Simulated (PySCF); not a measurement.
A PySCF script (with the pyscf-properties extension) for the NMR shieldings of SMILES C[CH2][GeH2][Si@@H]([GeH3])CCl, C3H13ClGe2Si, on a GFN2-xTB geometry:

```python
import basis_set_exchange as bse
import numpy as np
from pyscf import gto, dft
from pyscf.prop import nmr

atoms = """
C     2.332192   -1.202722    0.060485
C     1.666986   -0.561358    1.270525
Ge    0.840501    1.188638    0.827175
Si   -0.846796    1.046051   -0.804828
Ge   -1.311788   -1.149229   -1.484689
C    -2.450943    1.528477    0.116947
Cl   -2.624487    0.210937    1.304026
H     2.785732   -2.156850    0.324718
H     1.602192   -1.384190   -0.731410
H     3.109628   -0.552479   -0.338874
H     0.898663   -1.229341    1.664574
H     2.403096   -0.423882    2.065054
H     0.364059    1.827799    2.111469
H     1.971650    2.099691    0.401219
H    -0.671720    1.979080   -1.928587
H    -0.557933   -1.611021   -2.701262
H    -1.026053   -2.220038   -0.476231
H    -2.748446   -1.370847   -1.852692
H    -2.396375    2.462429    0.669990
H    -3.345305    1.529534   -0.500645
"""
names = dict.fromkeys(["C", "Ge", "Si", "Cl", "H"], "pcSseg-1")
basis = {el: gto.basis.parse(bse.get_basis(n, elements=[el], fmt="nwchem")) for el, n in names.items()}
mol = gto.M(atom=atoms, basis=basis, charge=0, verbose=0)
mf = dft.RKS(mol, xc="PBE0")
mf.grids.level = 2
mf.grids.alignment = dft.numint.BLKSIZE   # the property module wants whole blocks of grid points
mf.conv_tol = 1e-9
mf.kernel()

calc = nmr.RKS(mf)   # GIAO
C = mf.mo_coeff
Co = C[:, mf.mo_occ > 0]
resp = mf.gen_response(singlet=True, hermi=2)
def vind(x):   # induced exchange potential for any number of trial vectors
    d = np.einsum("pi,xij,qj->xpq", C, 2 * x.reshape(-1, C.shape[1], Co.shape[1]), Co, optimize=True)
    return np.einsum("xpq,pi,qj->xij", resp(d - d.transpose(0, 2, 1)), C, Co, optimize=True).ravel()
mo1, _ = nmr.rhf.solve_mo1(calc, with_cphf=vind)
sigma = calc.kernel(mo1)
for i, s in enumerate(sigma):   # ppm
    print("%2d %-2s %9.2f" % (i, mol.atom_pure_symbol(i), np.trace(s) / 3))
```

Q: What does it print?

A: 
```
 0 C     171.89
 1 C     177.68
 2 Ge   1555.66
 3 Si    408.04
 4 Ge   1688.78
 5 C     154.22
 6 Cl    881.54
 7 H      30.18
 8 H      30.74
 9 H      30.71
10 H      30.43
11 H      30.48
12 H      27.75
13 H      28.00
14 H      27.21
15 H      28.49
16 H      28.22
17 H      28.41
18 H      28.61
19 H      28.52
```

These numbers come from an equivalent density-fitted implementation of the same equations, which agrees with the script to about 0.01 ppm for H and up to a few tenths of a ppm for heavy atoms, so last digits may differ.

Relativistic effects, spin–orbit coupling among them, are left out; they matter for Ge and for the light atoms bonded to it.

Size and cost of the density-fitted run: 246 basis functions, 2.5 min wall time on 1 thread of an Arm Neoverse N1, shared host; peak memory 1.1 GiB.
